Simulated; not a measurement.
Species: the protactinium ion Pa3+. Configuration: [Rn] 5f2 (the NIST ground configuration). All-electron calculation, scalar-relativistic Kohn-Sham, PBE, spin-polarised, spherical densities, finite nucleus; open shells are filled with parallel spins first (spin-orbit coupling, left out, can overturn this in heavy ions); Fermi nuclear charge, rms radius 5.6995 fm. Program: a radial shooting solver on a logarithmic mesh with Libxc functionals.

Normalised radial functions P(r) = r R(r), r in bohr:

| r | 6p up | 6p down | 5f up |
|---|---|---|---|
| 0.001151 | 0.0026 | 0.0026 | 0.0000 |
| 0.001329 | 0.0032 | 0.0032 | 0.0000 |
| 0.001547 | 0.0041 | 0.0041 | 0.0000 |
| 0.001786 | 0.0052 | 0.0052 | 0.0000 |
| 0.002063 | 0.0065 | 0.0065 | 0.0000 |
| 0.002402 | 0.0083 | 0.0082 | 0.0000 |
| 0.002774 | 0.0104 | 0.0103 | 0.0000 |
| 0.003204 | 0.0131 | 0.0129 | 0.0000 |
| 0.003729 | 0.0165 | 0.0164 | 0.0000 |
| 0.004307 | 0.0206 | 0.0204 | 0.0000 |
| 0.004974 | 0.0256 | 0.0254 | 0.0000 |
| 0.005791 | 0.0321 | 0.0318 | 0.0000 |
| 0.006688 | 0.0395 | 0.0391 | 0.0000 |
| 0.007785 | 0.0488 | 0.0484 | 0.0000 |
| 0.008991 | 0.0593 | 0.0588 | 0.0001 |
| 0.01038 | 0.0714 | 0.0708 | 0.0001 |
| 0.01209 | 0.0859 | 0.0851 | 0.0002 |
| 0.01396 | 0.1010 | 0.1000 | 0.0003 |
| 0.01612 | 0.1168 | 0.1157 | 0.0006 |
| 0.01877 | 0.1333 | 0.1320 | 0.0010 |
| 0.02168 | 0.1473 | 0.1460 | 0.0016 |
| 0.02503 | 0.1579 | 0.1564 | 0.0026 |
| 0.02914 | 0.1625 | 0.1610 | 0.0044 |
| 0.03366 | 0.1578 | 0.1563 | 0.0070 |
| 0.03918 | 0.1399 | 0.1386 | 0.0114 |
| 0.04525 | 0.1082 | 0.1072 | 0.0177 |
| 0.05226 | 0.0611 | 0.0605 | 0.0271 |
| 0.06084 | -0.0037 | -0.0036 | 0.0417 |
| 0.07026 | -0.0738 | -0.0731 | 0.0613 |
| 0.08115 | -0.1431 | -0.1418 | 0.0880 |
| 0.09447 | -0.2005 | -0.1987 | 0.1253 |
| 0.1091 | -0.2241 | -0.2220 | 0.1696 |
| 0.127 | -0.2014 | -0.1995 | 0.2250 |
| 0.1467 | -0.1285 | -0.1273 | 0.2823 |
| 0.1694 | -0.0125 | -0.0124 | 0.3385 |
| 0.1972 | 0.1317 | 0.1306 | 0.3874 |
| 0.2278 | 0.2516 | 0.2493 | 0.4126 |
| 0.263 | 0.3138 | 0.3109 | 0.4059 |
| 0.3062 | 0.2829 | 0.2802 | 0.3537 |
| 0.3536 | 0.1549 | 0.1533 | 0.2564 |
| 0.4084 | -0.0435 | -0.0433 | 0.1143 |
| 0.4754 | -0.2692 | -0.2669 | -0.0739 |
| 0.5491 | -0.4273 | -0.4233 | -0.2719 |
| 0.6392 | -0.4693 | -0.4645 | -0.4785 |
| 0.7382 | -0.3616 | -0.3572 | -0.6489 |
| 0.8526 | -0.1259 | -0.1233 | -0.7758 |
| 0.9925 | 0.2015 | 0.2012 | -0.8508 |
| 1.146 | 0.5096 | 0.5064 | -0.8649 |
| 1.324 | 0.7473 | 0.7421 | -0.8302 |
| 1.541 | 0.8750 | 0.8703 | -0.7521 |
| 1.78 | 0.8693 | 0.8670 | -0.6509 |
| 2.055 | 0.7618 | 0.7628 | -0.5353 |
| 2.393 | 0.5837 | 0.5879 | -0.4104 |
| 2.763 | 0.4026 | 0.4086 | -0.3002 |
| 3.217 | 0.2389 | 0.2450 | -0.2012 |
| 3.715 | 0.1275 | 0.1320 | -0.1274 |
| 4.291 | 0.0586 | 0.0612 | -0.0733 |
| 4.995 | 0.0214 | 0.0226 | -0.0361 |
| 5.769 | 0.0067 | 0.0072 | -0.0161 |

6p up: eigenvalue -44.695 eV, 4 radial nodes at r = 0.0604, 0.172, 0.397, 0.906 bohr, <r> = 1.82 bohr, 90 % of the charge inside 2.60 bohr. 6p down: eigenvalue -43.732 eV, 4 radial nodes at r = 0.0604, 0.172, 0.397, 0.905 bohr, <r> = 1.83 bohr, 90 % of the charge inside 2.62 bohr. 5f up: eigenvalue -24.770 eV, 1 radial node at r = 0.449 bohr, <r> = 1.48 bohr, 90 % of the charge inside 2.37 bohr.

Time and hardware: the calculation behind this took 0.31 s (wall time) on one thread (processor not recorded).
